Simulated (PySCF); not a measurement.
HO4S, SMILES O=S(=O)([O-])O, charge -1. Atoms are numbered in the order given.

```xyz
6

O      1.4349    -0.2715    -0.5528
S     -0.1513     0.0272     0.0290
O      0.0635     0.0045     1.5075
O     -0.9438    -1.1019    -0.5110
O     -0.4965     1.3538    -0.5341
H      1.9569    -0.3144     0.2593
```
Charge -1, spin multiplicity 1.

Geometry optimised at B3LYP-D3(BJ)/def2-SVPD. One conformer was computed; it need not be the lowest.

These are PBE/def2-SVPD in PySCF values and carry that method's errors.

Mulliken values depend strongly on the basis, most of all with diffuse functions as here. ESP charges are fitted to the potential on shells at 1.4 to 2.0 van der Waals radii. Atomic charges (e):

```csv
atom,Mulliken,ESP fit,meta-Löwdin,IAO
O1,-0.59,-0.62,[?],-0.78
S2,1.54,1.12,[?],2.17
O3,-0.76,-0.66,[?],-0.93
O4,-0.72,-0.60,[?],-0.91
O5,-0.72,-0.60,[?],-0.91
H6,0.25,0.36,[?],0.35
```

Problem. Some entries are withheld; supply them. (Estimate from the structure and the level; the computed values follow.)

Solution. 
- O1, meta-Löwdin: -0.73
- S2, meta-Löwdin: 1.98
- O3, meta-Löwdin: -0.88
- O4, meta-Löwdin: -0.85
- O5, meta-Löwdin: -0.85
- H6, meta-Löwdin: 0.32
